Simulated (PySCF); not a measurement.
# Simulated characterisation data

No solvent model, a single conformation, non-relativistic Hamiltonian, rapidly exchanging positions averaged. NMR shieldings at PBE0/pcSseg-1/GIAO; geometry from GFN2-xTB; PySCF 2.14.

δ = σ(ref) − σ, references computed at the same level: 1H (31.72 ppm), 13C (186.93 ppm) against TMS. Splittings of carbon signals by F and P are missing where no couplings were computed. Where no couplings were computed, multiplicities follow the n + 1 count of equivalent neighbours, and m marks all less simple cases (inequivalent or close neighbours, rings, F or P nearby). Shifts are as computed. Against solution values, carbons near 30 ppm lie about +3 ppm off and those near 130 ppm about +5 ppm; carbons on Cl a further +6 ppm. Of 1211 compounds with measured shifts, 218 miss one by over three times the rms of a fit or turn the order of signals round; such compounds aren't used in these exercises. Carbons bonded to Cl come out too deshielded. OH and NH positions are gas-phase values without hydrogen bonding to other molecules.

Compound 1 (C₂H₁₂N₂OSi₃). 1H NMR (600 MHz, computed): δ 5.47 (q, 1H), 4.43 (s, 3H), 3.60 (d, 3H), 3.39 (s, 3H), 0.17 (br s, 2H). 13C{1H} NMR (computed): δ 197.1 (C), 34.0 (CH3). Structure: `CN([SiH3])C(=O)[Si@H](N)[SiH3]`.

Compound 2 (C₇H₁₁ClSi). 1H NMR (600 MHz, computed): δ 6.87 (m, 1H), 6.79 (m, 1H), 4.57 (s, 2H), 2.35 (t, 2H), 1.47 (m, 2H), 1.10 (t, 3H). 13C{1H} NMR (computed): δ 150.8 (C), 150.6 (CH), 150.2 (CH), 150.0 (C), 40.8 (CH2), 29.5 (CH2), 16.0 (CH3). Structure: SMILES C1(CCC)=CC=C(Cl)[SiH2]1.

Compound 3 (C₈H₁₁P). 1H NMR (600 MHz, computed): δ 8.86 (m, 2H), 2.59 (s, 6H), 2.37 (s, 3H). 13C{1H} NMR (computed): δ 163.9 (CH), 146.9 (C), 141.5 (C), 28.6 (CH3), 19.4 (CH3). Structure: `Cc1cpcc(C)c1C`.

Run times: 3 timed runs behind this (PBE0/pcSseg-1 NMR shielding; inputs of 20 atoms) took 47 s to 2.6 min of wall time each, on one thread of Arm Neoverse V2 or Intel Xeon at 2.5 GHz (where recorded). Some hosts were shared with other jobs.
